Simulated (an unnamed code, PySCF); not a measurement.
Energy difference 2 R1 → P1, each structure at its B3LYP-D3(BJ)/def2-SVP stationary point, reached from a drawn start (curvature not checked).
R1: O4Ru (SMILES [O]=[Ru](=[O])(=[O])=[O]), charge 0, multiplicity 1.
P1, O8Ru2 (SMILES [O]=[Ru](=[O])(=[O])=[O].[O]=[Ru](=[O])(=[O])=[O]) (charge 0, multiplicity 1):
| atom | x (Å) | y (Å) | z (Å) |
|---|---|---|---|
| Ru | -2.1180 | 0.0000 | 0.0000 |
| O | -1.1518 | 0.9713 | 0.9713 |
| O | -1.1518 | -0.9713 | -0.9713 |
| O | -3.0877 | 0.9681 | -0.9681 |
| O | -3.0877 | -0.9681 | 0.9681 |
| Ru | 2.1180 | 0.0000 | 0.0000 |
| O | 3.0877 | -0.9681 | -0.9681 |
| O | 3.0877 | 0.9681 | 0.9681 |
| O | 1.1518 | -0.9713 | 0.9713 |
| O | 1.1518 | 0.9713 | -0.9713 |

P less R. No zero-point or thermal terms; no spin–orbit coupling. One arrangement of each flexible species, with no search for the lowest. No counterpoise correction.

Cores are frozen in the correlated methods. CBS: X⁻³ extrapolation of the correlation energy, Hartree–Fock from the larger set.

The values were computed with the unnamed code (Gaussian basis) for Hartree–Fock, density functionals and correlated methods; PySCF for the D3/D4 terms. Each number belongs to the level named beside it. Elements past Kr take the def2 small-core potentials, without spin–orbit coupling.

PBE/def2-TZVPPD gives 0.17 kcal/mol for the reaction energy.

### Question
Predict the shift from PBE, with its sign, for: PBE-D3(BJ)/def2-TZVPPD, r2SCAN/def2-TZVPPD, B3LYP/def2-TZVPPD, wB97M-V/def2-TZVPPD, MP2/CBS(def2-TZVPPD, def2-QZVPPD), MP2/CBS(def2-TZVPPD, def2-QZVPPD) + ΔCCSD(T)/def2-SVPD.

### Answer
PBE-D3(BJ)/def2-TZVPPD -2.64; r2SCAN/def2-TZVPPD -2.14; B3LYP/def2-TZVPPD 0.87; wB97M-V/def2-TZVPPD -2.82; MP2/CBS(def2-TZVPPD, def2-QZVPPD) -6.04; MP2/CBS(def2-TZVPPD, def2-QZVPPD) + ΔCCSD(T)/def2-SVPD -4.15 kcal/mol. 1 of 6 lie above PBE; the widest gap is to MP2/CBS(def2-TZVPPD, def2-QZVPPD).

The unnamed code is a program for electronic structure.
